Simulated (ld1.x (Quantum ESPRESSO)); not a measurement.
**Configuration tests for ytterbium (Yb) (PAW)**

* Element: Yb
* Generator: ld1.x (Quantum ESPRESSO) 7.5
* Type: PAW
* Functional: PBE
* Relativity: scalar-relativistic
* Frozen core: [Kr] 4d10
* Valence charge: 24
* Reference configuration: 4f14 5s2 5p6 5d0 6s2 6p0
* Partial waves: 5s (bound): rcut 1.90, rcutus 2.35 bohr; 6s (bound): rcut 1.90, rcutus 2.35 bohr; 5p (bound): rcut 1.95, rcutus 2.10 bohr; 6p (bound, empty): rcut 1.95, rcutus 2.10 bohr; 5d (bound, empty): rcut 2.85, rcutus 3.10 bohr; 5d channel at 0.4 Ry: rcut 2.85, rcutus 3.10 bohr; 4f (bound): rcut 0.90, rcutus 1.00 bohr; 4f channel at 2.85 Ry: rcut 0.90, rcutus 1.00 bohr
* Local potential: all-electron potential smoothed inside 1.60 bohr (lloc = -1)
* Core correction: Bessel-smoothed model core inside 1.05 bohr
* Augmentation charge: PSQ, inside the norm-conserving radii

Energies are relative to the spin-unpolarised reference configuration 4f14 5s2 5p6 5d0 6s2 6p0; without spin polarisation the order of configurations can differ from experiment. Not all tests gave a result: test run stopped at test 5 of 7 (negative rho), 1 before it not solved. Left out of the table: 4f13 5s2 5p6 5d0 6s0 6p0 (solver errors, printed error -5833 eV).

Its overlap operator is not positive definite in a basis up to 400 Ry (lowest eigenvalue s -0.01, p -0.03), so the file is unfit for use: the generalised eigenproblem breaks down once the basis is large enough, and its test numbers describe a broken file.

```
   valence configuration  charge  ΔE all-electron (eV)  error AE − PS (meV)
4f14 5s2 5p6 5d0 6s1 6p0      +1                 6.531                 -3.6
4f14 5s2 5p6 5d0 6s0 6p0      +2                18.777                 -9.4
4f14 5s2 5p5 5d0 6s2 6p0      +1                32.990                  +49
```

The ghost test of this file was not conclusive.

Timing: the calculation behind this took 2.7 s of wall time on one thread (processor not recorded).
